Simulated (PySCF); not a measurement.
Compound: Tc(SnMe3)(CO)5, C8H9O5SnTc (singlet state).
Structure used (PBE0-D3(BJ)/def2-SVP), in Å, numbered top down from 1:
```xyz
24
C8H9O5SnTc angstrom
Tc     0.009   -0.018   -1.845
Sn    -0.037    0.012    0.957
C      0.840    1.837    1.722
C     -2.045   -0.149    1.744
C      1.122   -1.634    1.751
H      0.835    1.819    2.822
H      0.275    2.717    1.380
H      1.880    1.932    1.377
H     -2.660    0.702    1.418
H     -2.522   -1.078    1.399
H     -2.010   -0.159    2.843
H      0.706   -2.597    1.421
H      2.165   -1.566    1.411
H      1.108   -1.602    2.851
C      0.090   -0.048   -3.793
O      0.140   -0.067   -4.935
C      1.965    0.042   -1.552
O      3.087    0.079   -1.343
C     -1.965   -0.069   -1.728
O     -3.102   -0.099   -1.630
C     -0.060    1.954   -1.683
O     -0.106    3.088   -1.560
C      0.052   -1.983   -1.616
O      0.075   -3.113   -1.452
```

Level of theory: PBE0-D3(BJ)/def2-SVP geometry optimisation, gas phase, def2 core potentials past Kr in PySCF.

Question: Which atoms are bound to Tc1, and at what distances?

Answer: 6 atoms: C15 1.950 Å, C17 1.978 Å, C23 1.979 Å, C19 1.979 Å, C21 1.979 Å, Sn2 2.803 Å. The nearest atom not counted as bound is O16, at 3.09 Å.

Question: List the angles at Tc1.

Answer: 
```json
{"angle": "Sn2–Tc1–C15", "degrees": "178.5", "distance of the outer atoms (Å)": "4.75"}
{"angle": "C21–Tc1–C23", "degrees": "168.7", "distance of the outer atoms (Å)": "3.94"}
{"angle": "C17–Tc1–C19", "degrees": "168.1", "distance of the outer atoms (Å)": "3.94"}
{"angle": "C15–Tc1–C17", "degrees": "96.2", "distance of the outer atoms (Å)": "2.92"}
{"angle": "C15–Tc1–C19", "degrees": "95.7", "distance of the outer atoms (Å)": "2.91"}
{"angle": "C15–Tc1–C23", "degrees": "95.7", "distance of the outer atoms (Å)": "2.91"}
{"angle": "C15–Tc1–C21", "degrees": "95.6", "distance of the outer atoms (Å)": "2.91"}
{"angle": "C17–Tc1–C21", "degrees": "89.6", "distance of the outer atoms (Å)": "2.79"}
{"angle": "C17–Tc1–C23", "degrees": "89.5", "distance of the outer atoms (Å)": "2.79"}
{"angle": "C19–Tc1–C23", "degrees": "89.4", "distance of the outer atoms (Å)": "2.78"}
{"angle": "C19–Tc1–C21", "degrees": "89.2", "distance of the outer atoms (Å)": "2.78"}
{"angle": "Sn2–Tc1–C19", "degrees": "85.7", "distance of the outer atoms (Å)": "3.31"}
{"angle": "Sn2–Tc1–C21", "degrees": "84.7", "distance of the outer atoms (Å)": "3.28"}
{"angle": "Sn2–Tc1–C23", "degrees": "84.0", "distance of the outer atoms (Å)": "3.26"}
{"angle": "Sn2–Tc1–C17", "degrees": "82.4", "distance of the outer atoms (Å)": "3.21"}
```

Question: What is the shape at Tc1?

Answer: Distorted octahedral: the three widest angles are 178.5°, 168.7° and 168.1°, the others run from 82.4° to 96.2°. The Tc–C distances aren't all alike: 1.950 to 1.979 Å.

Question: Which atoms are bound to Sn2, and at what distances?

Answer: 4 atoms: C4 2.163 Å, C3 2.164 Å, C5 2.164 Å, Tc1 2.803 Å. The nearest atom not counted as bound is H11, at 2.73 Å (others tie with it).

Question: List the angles at Sn2.

Answer: 
```csv
angle,degrees,distance of the outer atoms (Å)
Tc1–Sn2–C4,112.2,4.14
Tc1–Sn2–C3,110.8,4.10
Tc1–Sn2–C5,110.5,4.10
C3–Sn2–C4,108.1,3.50
C4–Sn2–C5,107.9,3.50
C3–Sn2–C5,107.2,3.48
```

Question: What is the shape at Sn2?

Answer: Tetrahedral: angles from 107.2° to 112.2°; τ4 = (360° − α − β)/141° = 0.97 with α and β the two widest (0 for a square, 1 for a tetrahedron).

Question: What are the other bond lengths?

Answer: C15–O16 1.143 Å; C17–O18 and 3 like bonds 1.142 Å. (A selection.)

Question: Give some angles away from the centre.

Answer: Tc1–C15–O16 179.8°, Tc1–C17–O18 178.0°.

Point group: near Cs, missed by 0.20 Å at most; the miss may be what the optimiser left on a soft mode. Charge 0, singlet. PBE0-D3(BJ)/def2-SVP frequencies: not computed here.

Time: 7.8 min wall, 17 min CPU; peak memory 2.6 GiB. Hardware: 2 threads, Intel Xeon at 2.60 GHz (x86_64), shared host. These figures are those of the optimisation.
